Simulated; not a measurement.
Program: an electronic-structure code. Geometries: PBE0-D4/def2-TZVP. ΔE: electronic, gas phase. CCSD(T)/CBS adds triple-zeta CCSD(T) − MP2 to the extrapolated MP2 energy (def2 sets, frozen cores). This one scheme is used for every species. Functionals use def2-TZVPP. B3LYP here is the variant with VWN-RPA as its local correlation; programs differ in this. Each species was taken in one conformer, which may not be the lowest.

`F[SiH](F)[SiH3]` + `NC(=O)S` → `O=C(S)N[SiH3]` + `F[SiH2]F`  (cleavage of the Si–Si bond)

`F[SiH](F)[SiH3]`:

Cartesian coordinates in Å:
```
F -0.947 1.979 0.451
Si -0.036 0.741 0.869
F -0.744 0.040 2.113
Si 0.091 -0.773 -0.914
H 1.256 1.286 1.347
H 0.729 -0.102 -2.076
H 0.922 -1.936 -0.504
H -1.270 -1.235 -1.286
```

`NC(=O)S`:

Cartesian coordinates in Å:
```
N 0.020 -0.656 -0.629
C -0.547 -0.006 0.419
O -1.559 -0.354 0.965
S 0.277 1.484 0.982
H 0.968 -0.480 -0.906
H -0.382 -1.549 -0.862
H 1.223 1.562 0.031
```

`O=C(S)N[SiH3]`:

```xyz
10

O    -0.818   -0.501   -1.633
C    -0.961    0.216   -0.672
S    -2.408    1.256   -0.577
N    -0.053    0.255    0.338
Si    1.358   -0.789    0.201
H    -2.153    1.843    0.603
H    -0.211    0.867    1.119
H     0.960   -2.213    0.164
H     2.120   -0.502    1.443
H     2.165   -0.433   -0.986
```

`F[SiH2]F`:

```xyz
5

F    -0.812   -1.300    0.259
Si    0.028    0.010   -0.045
F    -0.099    0.975    1.206
H     1.444   -0.369   -0.202
H    -0.561    0.683   -1.218
```

(1) Is it downhill or uphill in electronic energy at CCSD(T)/CBS, and by how much? (Estimate.)

(2) What do these levels give: r2SCAN-D4, PBE0-D4, PBE, r2SCAN, PBE0, B3LYP, HF/def2-TZVPP, CCSD/def2-TZVPP, SCS-MP2/def2-QZVPP, HF/CBS(def2), MP2/CBS(def2), CCSD/CBS(def2)? (Best estimate.)

Largest T1 diagnostic among the species: 0.015.

Answers

(1) The program gave: Downhill: ΔE = -67.0 kJ/mol.

(2) Computed: r2SCAN-D4 -55.0, PBE0-D4 -47.3, PBE -38.2, r2SCAN -54.3, PBE0 -45.6, B3LYP -56.0, HF/def2-TZVPP -75.3, CCSD/def2-TZVPP -68.8, SCS-MP2/def2-QZVPP -78.0, HF/CBS(def2) -76.9, MP2/CBS(def2) -76.5, CCSD/CBS(def2) -67.3 kJ/mol.

The D4 term adds −3.1 kJ/mol with B3LYP and −1.7 kJ/mol with PBE0; it sums over pairs of atoms, weighted by their polarisabilities, and B3LYP, whose exchange is more repulsive, gets the larger term. From PBE to PBE0 (25 % exact exchange), in def2-TZVPP and without D4, ΔE moves by −7.4 kJ/mol.

Wall-clock times of runs on species here (5 to 10 atoms): PBE0-D4/def2-TZVPP single point (4 runs), 0.6 to 3.2 s each on 2 to 4 threads; r2SCAN-D4/def2-TZVPP single point (4 runs), 1.1 to 5.5 s each on 2 to 4 threads; CCSD(T)/def2-QZVPP single point, 11 s on 4 threads; PBE0-D4/def2-TZVP relaxation (4 runs), 2.6 to 22 s each on 2 to 4 threads; CCSD(T)/def2-TZVPP single point (4 runs), 1.7 s to 2.2 min each on 2 to 4 threads; PBE0-D4/def2-TZVP vibrational analysis (3 runs), 4.1 s to 1.9 min each on 2 to 4 threads. They ran on Arm Neoverse V1 or Arm Neoverse V2 (where recorded). Some hosts were shared with other jobs. The program was a development build.
